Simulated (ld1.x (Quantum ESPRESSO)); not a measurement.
# S (Z = 16) PAW: all-electron and pseudo phase curves

* Element: sulfur (S)
* Generator: ld1.x (Quantum ESPRESSO) 7.5
* Type: PAW
* Functional: PBE
* Relativity: scalar-relativistic
* Frozen core: [Ne]
* Valence charge: 6
* Reference configuration: 3s2 3p2 (charge +2)
* Partial waves: 3s (bound): rcut 1.25, rcutus 1.30 bohr; 3s channel at -1.65 Ry: rcut 1.25, rcutus 1.30 bohr; 3p (bound): rcut 0.90, rcutus 1.25 bohr; 3p channel at -0.65 Ry: rcut 0.90, rcutus 1.25 bohr; 3d channel at 0.35 Ry: rcut 1.00, rcutus 1.15 bohr; 3d channel at 3 Ry: rcut 1.00, rcutus 1.15 bohr
* Local potential: all-electron potential smoothed inside 0.90 bohr (lloc = -1)
* Core correction: Bessel-smoothed model core inside 1.05 bohr
* Augmentation charge: PSQ, inside the norm-conserving radii

The phase is arctan(r·u′/u) with u = r·R(r), unwrapped; energies in Ry, scanned from -5 to 5 Ry. A pole is an energy at which the radial function vanishes at the test radius. The pseudo phase is shifted by a multiple of π to meet the all-electron one at the reference energy, and phase errors are pseudo minus all-electron; the curves can meet again beyond the range given. Levels narrower than the energy grid can be missing from the lists of poles.

```csv
channel,radius (bohr),reference energy (Ry),"poles, all-electron","poles, pseudo",unbroken range about the reference energy with phases within 0.05 rad,phase error 1 Ry above the reference energy (rad)
s,1.40,-2.90,4.65,4.74,the whole range,+0.000
p,1.40,-2.06,none,2.07,below 1.9,+0.000
d,1.40,0.35,none,none,the whole range,+0.000
```

Note: ghost state, extra bound levels that the all-electron valence spectrum of the same l lacks: s at -39.0 eV. A true bound ghost makes a file unfit for plane-wave use.

Phases in the d channel:

| E (Ry) | all-electron | pseudo |
| --- | --- | --- |
| -5.00 | 1.191 | 1.191 |
| -4.48 | 1.163 | 1.163 |
| -3.96 | 1.128 | 1.128 |
| -3.44 | 1.084 | 1.084 |
| -2.92 | 1.027 | 1.027 |
| -2.40 | 0.950 | 0.950 |
| -1.88 | 0.842 | 0.842 |
| -1.36 | 0.682 | 0.682 |
| -0.84 | 0.438 | 0.438 |
| -0.32 | 0.077 | 0.077 |
| 0.20 | -0.358 | -0.358 |
| 0.72 | -0.738 | -0.738 |
| 1.24 | -1.000 | -1.000 |
| 1.76 | -1.173 | -1.173 |
| 2.28 | -1.289 | -1.289 |
| 2.80 | -1.373 | -1.373 |
| 3.32 | -1.436 | -1.436 |
| 3.84 | -1.486 | -1.486 |
| 4.36 | -1.527 | -1.527 |
| 4.88 | -1.562 | -1.562 |

Time and hardware: the run behind this needed 0.91 s of wall time on one thread (processor not recorded).
